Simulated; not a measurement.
## Nudged elastic band run: AlSi₁₆H₇Cl₃

Input file:

```yaml
crystal:
  lattice:
    - [7.67918, 0.0, 0.0]
    - [3.83959, 6.650365, 0.0]
    - [0.0, 0.0, 17.868765]
  atoms:
    - { symbol: H, position: [0.1666667, 0.1666667, 0.0559636] }
    - { symbol: H, position: [0.6666667, 0.1666667, 0.0559636] }
    - { symbol: H, position: [0.1666667, 0.6666667, 0.0559636] }
    - { symbol: H, position: [0.6666667, 0.6666667, 0.0559636] }
    - { symbol: Si, position: [0.1666667, 0.1666667, 0.1399089] }
    - { symbol: Si, position: [0.6666667, 0.1666667, 0.1399089] }
    - { symbol: Si, position: [0.1666667, 0.6666667, 0.1399089] }
    - { symbol: Si, position: [0.6666667, 0.6666667, 0.1399089] }
    - { symbol: Si, position: [-0.16678336, 0.33363174, 0.18159965] }
    - { symbol: Si, position: [0.33345496, 0.33284761, 0.18118341] }
    - { symbol: Si, position: [-0.16688049, 0.83327129, 0.18178416] }
    - { symbol: Si, position: [0.33353012, 0.83354375, 0.17979047] }
    - { symbol: Si, position: [-0.16043101, 0.33010982, 0.31271035] }
    - { symbol: Si, position: [0.33178663, 0.32903466, 0.31186597] }
    - { symbol: Si, position: [-0.16634382, 0.83232835, 0.3126354] }
    - { symbol: Si, position: [0.33155272, 0.83732766, 0.3097586] }
    - { symbol: Si, position: [0.00131344, -0.00263352, 0.35105978], spin: 0.22 }
    - { symbol: Si, position: [0.50126442, -0.00287623, 0.3550736] }
    - { symbol: Si, position: [0.00114736, 0.50060011, 0.35576715] }
    - { symbol: Si, position: [0.49972114, 0.49986101, 0.34500449] }
    - { symbol: H, position: [0.49438887, -0.00444517, 0.4390003] }
    - { symbol: H, position: [0.00442651, 0.4976392, 0.43983637] }
    - { symbol: H, position: [0.47170459, 0.53070462, 0.43062563] }
    - { symbol: Al, position: [0.56205994, 0.42868268, 0.52128804] }
    - { symbol: Cl, position: [0.76940038, 0.1229392, 0.50124034] }
    - { symbol: Cl, position: [0.68164184, 0.61258366, 0.54685424] }
    - { symbol: Cl, position: [0.28122305, 0.49449678, 0.56144987] }
magnetization:
  spin_polarized: true
basis:
  ecutwfc: 420.0
kpoints:
  mp_grid: { grid: [2, 2, 1] }
hamiltonian:
  xc: lda
  pseudopotentials: { kind: paw, paw: { folder: soft_1 } }
scf:
  occupations: { method: gaussian, width: 0.05 }
  lower_state_search: "off"
neb:
  images: 5
  f_tol: 0.05
  initial_path: idpp
  max_iterations: 18
  optimiser: fire
  constraints: [{ sites: [0, 1, 2, 3, 4, 5, 6, 7] }]
  final_atoms:
    - { symbol: H, position: [0.16666666, 0.16666666, 0.05596358] }
    - { symbol: H, position: [0.66666664, 0.16666666, 0.05596358] }
    - { symbol: H, position: [0.16666666, 0.66666663, 0.05596358] }
    - { symbol: H, position: [0.66666664, 0.66666663, 0.05596358] }
    - { symbol: Si, position: [0.16666666, 0.16666666, 0.13990894] }
    - { symbol: Si, position: [0.66666664, 0.16666666, 0.13990894] }
    - { symbol: Si, position: [0.16666666, 0.66666663, 0.13990894] }
    - { symbol: Si, position: [0.66666664, 0.66666663, 0.13990894] }
    - { symbol: Si, position: [-0.16811505, 0.33403407, 0.18513444] }
    - { symbol: Si, position: [0.33460777, 0.33241823, 0.18074738] }
    - { symbol: Si, position: [-0.16661455, 0.83404711, 0.18096675] }
    - { symbol: Si, position: [0.33362585, 0.83374368, 0.17551496] }
    - { symbol: Si, position: [-0.17205877, 0.34020275, 0.32004066] }
    - { symbol: Si, position: [0.33444636, 0.33069623, 0.31094988] }
    - { symbol: Si, position: [-0.16450207, 0.82937682, 0.31158227] }
    - { symbol: Si, position: [0.33516757, 0.84045256, 0.30316089] }
    - { symbol: Si, position: [0.00952454, -0.00375696, 0.34226542] }
    - { symbol: Si, position: [0.50179461, -0.00313131, 0.35245187] }
    - { symbol: Si, position: [0.00767461, 0.50097271, 0.35551138] }
    - { symbol: Si, position: [0.48336552, 0.51803297, 0.34702011] }
    - { symbol: H, position: [0.49064322, -0.02633552, 0.43501797] }
    - { symbol: H, position: [0.02430509, 0.50681412, 0.43882492] }
    - { symbol: H, position: [0.47148773, 0.54342744, 0.43204973] }
    - { symbol: Al, position: [0.74286099, 0.30531912, 0.46336478] }
    - { symbol: Cl, position: [1.0521355, -0.00741056, 0.46338824] }
    - { symbol: Cl, position: [0.77623642, 0.50765301, 0.53267988] }
    - { symbol: Cl, position: [0.56404249, 0.20282037, 0.51495608] }
  order_check: false
```

Command:

```bash
$ dft run input.yaml --threads 2 --pin off --max-ram 5120MiB --backend cpu --events-out ev --progress --plain --runs-dir out
```

Output, in part (warnings, iteration lines):

```
WARN: the starting moments were not kept: the SCF closed with an absolute magnetisation of 4.6e-6 μB, where they sum to 0.22 μB in size (1 site). That is at most 0.1 of that sum. Measured as dr2_m measures the in/out step, that magnetisation stands 9.1e-13 eV from none, at or under the …
NEB end point (image 0): max|allowed force component| = 2.476e-2 eV/Å (the criterion of neb.relax_end_points is 1.000e-2)
NEB end point (image 6): max|allowed force component| = 1.013e-2 eV/Å (the criterion of neb.relax_end_points is 1.000e-2)
NEB iter   1: max|band force component| = 8.254e-1 eV/Å  barrier→ = 0.4606 eV  barrier← = 0.4251 eV  Δτ_max = 0.0126 Å  (116 SCF iters)
NEB iter   2: max|band force component| = 5.801e-1 eV/Å  barrier→ = 0.4299 eV  barrier← = 0.3944 eV  Δτ_max = 0.0209 Å  (36 SCF iters)
NEB iter   3: max|band force component| = 5.592e-1 eV/Å  barrier→ = 0.3949 eV  barrier← = 0.3594 eV  Δτ_max = 0.0262 Å  (41 SCF iters)
NEB iter   4: max|band force component| = 5.062e-1 eV/Å  barrier→ = 0.3692 eV  barrier← = 0.3337 eV  Δτ_max = 0.0099 Å  (42 SCF iters)
NEB iter   5: max|band force component| = 4.841e-1 eV/Å  barrier→ = 0.3575 eV  barrier← = 0.3219 eV  CI = image 3  Δτ_max = 0.0160 Å  (32 SCF iters)
NEB iter   6: max|band force component| = 4.400e-1 eV/Å  barrier→ = 0.3408 eV  barrier← = 0.3053 eV  CI = image 3  Δτ_max = 0.0212 Å  (33 SCF iters)
NEB iter   7: max|band force component| = 3.882e-1 eV/Å  barrier→ = 0.3228 eV  barrier← = 0.2873 eV  CI = image 3  Δτ_max = 0.0062 Å  (33 SCF iters)
NEB iter   8: max|band force component| = 3.586e-1 eV/Å  barrier→ = 0.3154 eV  barrier← = 0.2798 eV  CI = image 3  Δτ_max = 0.0110 Å  (29 SCF iters)
[... lines left out ...]
Error: NEB band did not converge after 18 iterations: max|band force component| = 1.24e-1 eV/Å (threshold 5.0e-2); raise `neb.max_iterations` in a new run, which can start from the last band evaluated (`neb.initial_path`, with `crystal.atoms` and `neb.final_atoms` set to its first and last images), …
```

The run ended unconverged. The band didn't meet its force threshold, so its energies are provisional: the largest band force was still 0.12 eV/Å, and over the last iterations the top stayed at 0.16 eV. Limits of this set-up: coarse k mesh, thin slab, slab without dipole correction, no dispersion correction for a molecule that may bind weakly, PAW files made for another functional.

Final band (atoms are numbered from 1 in the order of the input):

```csv
image,path coordinate (Å),energy (eV),Si17–Cl25 (Å)
0,0.00,0.000,3.10
1,0.64,0.033,2.90
2,1.29,0.131,2.78
3,1.95,0.157,2.51
4,2.61,0.141,2.29
5,3.27,0.091,2.19
6,3.92,0.036,2.19
```

Run time: 29 min on 2 threads of Arm Neoverse V1, with other jobs on the host, peak memory 2.9 GiB.
